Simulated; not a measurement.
Reactions of `FC(F)(F)COBCl`.

Program: an electronic-structure code. Geometries: PBE0-D4/def2-TZVP. ΔE: electronic, gas phase. CCSD(T)/CBS is the MP2 limit (def2-TZVPP, def2-QZVPP) plus CCSD(T) − MP2 in def2-TZVPP, frozen cores. This one scheme is used for every species, atoms too. Functionals use def2-TZVPP. No spin–orbit coupling; open shells (•) take unrestricted orbitals. Spin–orbit coupling would lower the free atoms: a little for B, C, Cl, F, O. For Se outer-core shells are correlated without core-valence functions, so the limit isn't a true one: a few kJ/mol of doubt a bond, and 10 to 20 or more in all where bonds break to atoms. Scalar relativity is left out up to krypton. One conformer a species, not always the lowest.

```
                                               reaction  B2PLYP (kcal/mol)  LDA (SPW92) (kcal/mol)  CCSD/CBS(def2) (kcal/mol)
   `FC(F)(F)COBCl` → B• + 2 C• + Cl• + 3 F• + 3 H• + O•             1061.5                  1280.0                     1050.0
`FC(F)(F)COBCl` + `B[SeH]` → `ClBB[SeH]` + `OCC(F)(F)F`               35.8                    34.4                       34.5
      `FC(F)(F)COBCl` + H₂ → `COBCl` + trifluoromethane              -12.2                    -7.7                      -11.1
     `FC(F)(F)COBCl` + H₂Se → `ClB[SeH]` + `OCC(F)(F)F`               14.7                    14.0                       13.9
```

Task: Give the CCSD(T)/CBS values in the same order. (Best estimate.)

Result: the program gave: 1071.1, 34.5, -10.0, 13.4 kcal/mol.

Largest T1 diagnostic: 0.014, for B•.

Wall-clock times of runs on species here (2 to 11 atoms): PBE0-D4/def2-TZVPP single point (9 runs), 0.05 to 5.5 s each on 2 to 4 threads, plus one NVIDIA H100 GPU for one of the runs; CCSD(T)/def2-TZVPP single point (9 runs), 0.1 s to 2.6 min each on 2 to 4 threads, plus one NVIDIA H100 GPU for one of the runs. They ran on various AMD EPYC and Arm Neoverse processors (where recorded). Some hosts and some GPUs were shared with other jobs. The program was a development build.
